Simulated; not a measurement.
Values are calculated unless marked as measured or tabulated.
Neutral oganesson, configuration [Rn] 5f14 6d10 7s2 7p6 (a chosen configuration; the ground configuration is not known). Code: a radial shooting solver on a logarithmic mesh with Libxc functionals. Model: non-relativistic Kohn-Sham, r2SCAN, spin-polarised, spherical densities, point nucleus; meta-GGA in the generalised Kohn-Sham scheme; relativity is left out, which matters for an element this heavy.

X-ray form factor f0, the Fourier transform of the density (f0(0) = 118):

| sin(theta)/lambda (1/angstrom) | f0 (electrons) |
|---|---|
| 0.05 | 116.105 |
| 0.1 | 111.314 |
| 0.15 | 105.379 |
| 0.2 | 99.522 |
| 0.25 | 94.123 |
| 0.3 | 89.129 |
| 0.4 | 79.972 |
| 0.5 | 71.875 |
| 0.6 | 64.991 |
| 0.8 | 54.301 |
| 1 | 46.157 |
| 1.25 | 38.422 |
| 1.5 | 32.950 |
| 2 | 25.367 |

Run time: the run behind this took 0.51 s of wall time on one thread (processor not recorded).
